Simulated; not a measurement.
Reactions of AlFH₆O₂Si₂ (`[F][Al]([O][SiH3])[O][SiH3]`).

Gas-phase electronic energies from the program, PBE0-D4/def2-TZVP geometries. CCSD(T)/CBS adds triple-zeta CCSD(T) − MP2 to the extrapolated MP2 energy (def2 sets, frozen cores). This one scheme is used for every species. Double bonds are as drawn, so ΔE can hold a change between cis and trans. DFT in def2-TZVPP. One conformer a species, not always the lowest.

```tsv
reaction	MP2/CBS(def2) (eV)	ωB97X-V (eV)	CCSD(T)/CBS(def2) (eV)
`[F][Al]([O][SiH3])[O][SiH3]` + `F[SiH](F)F` → `[F][Al]([F])[O][SiH3]` + `F[SiH](F)O[SiH3]`	-0.05	-0.04	-0.05
`[F][Al]([O][SiH3])[O][SiH3]` + HCl → `[F][Al]([Cl])[O][SiH3]` + silanol	-0.03	-0.02	0.00
`[F][Al]([O][SiH3])[O][SiH3]` + NH₃ → `[NH2][Al]([O][SiH3])[O][SiH3]` + H–F	0.90	0.93	0.91
`[F][Al]([O][SiH3])[O][SiH3]` + CH₃OH → `C[O][Al]([F])[O][SiH3]` + silanol	0.28	0.27	0.29
`[F][Al]([O][SiH3])[O][SiH3]` + `F/C=[CH]/[AlH2]` → `F/C=[C](/[AlH2])[SiH3]` + `[OH][Al]([F])[O][SiH3]`	0.98	1.00	1.00
```

Largest T1 diagnostic: 0.013, for `F/C=[C](/[AlH2])[SiH3]`.

Wall times of runs on species here: PBE0-D4/def2-TZVP vibrational analysis (14 runs), 1.2 s to 6.1 min each. They ran on 2 to 4 threads of various AMD EPYC, Arm Neoverse and Intel Xeon processors (where recorded). Some shared hosts; development build.
